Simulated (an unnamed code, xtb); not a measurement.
One start, two levels: SiGeF6, start arrangement: two monomers face to face.

```xyz
8

Si    -0.5114    -1.0841    -1.1411
Ge     0.5114     1.0841     1.1411
F     -0.6001     0.1518    -2.2756
F     -1.8487    -1.4514    -0.1928
F      0.9145    -1.9527    -0.9549
F     -0.9909     1.9993     0.9450
F      0.6048    -0.2180     2.3364
F      1.9204     1.4711     0.1420
```
Charge 0, spin multiplicity 1.

With GFN2-xTB in xtb the first stationary point (very flat minimum (lowest mode 16 cm⁻¹; its symmetry is not resolved)) lies 97.6 kcal/mol below the start; the atoms rearrange to a network that is three-dimensional, 7 bonds (6 F with 1 neighbour, 1 Ge with 4 neighbours, 1 Si with 4 neighbours), SMILES F[Si](F)(F)[Ge]([F])([F])[F]; point group C3v.

Q: What does B3LYP (VWN5)/def2-SVP, restricted (unnamed code) give from the same start?

A: The same connectivity: the first stationary point (very flat minimum (lowest mode 18 cm⁻¹; its symmetry is not resolved)) lies 120.1 kcal/mol below the start; the atoms rearrange to a network that is three-dimensional, 7 bonds (6 F with 1 neighbour, 1 Ge with 4 neighbours, 1 Si with 4 neighbours), SMILES F[Si](F)(F)[Ge]([F])([F])[F]; point group C3v.
Bonds (Å): Si1–Ge2 2.379, Si1–F3 1.599, Si1–F4 1.599, Si1–F5 1.599, Ge2–F6 1.725, Ge2–F7 1.725, Ge2–F8 1.725; angles (°): Ge2–Si1–F3 109.6, Ge2–Si1–F4 109.6, Ge2–Si1–F5 109.6, F3–Si1–F4 109.4, F3–Si1–F5 109.4, F4–Si1–F5 109.4, Si1–Ge2–F6 112.4, Si1–Ge2–F7 112.4, Si1–Ge2–F8 112.4, F6–Ge2–F7 106.3, F6–Ge2–F8 106.3, F7–Ge2–F8 106.3. B3LYP (VWN5): Another start of this set ends 14.7 kcal/mol lower at this level (F4Si + F2Ge, closest contact Ge···F 3.58 Å; C2v). Bonds are judged by distance (1.2 times the sum of covalent radii, 1.32 for bridging hydrogen, 1.5 where pieces are held stiffly; atoms across a flat four-ring of two O, N, S or halogen bridges, and doubly bridged s-block atoms, are not joined).
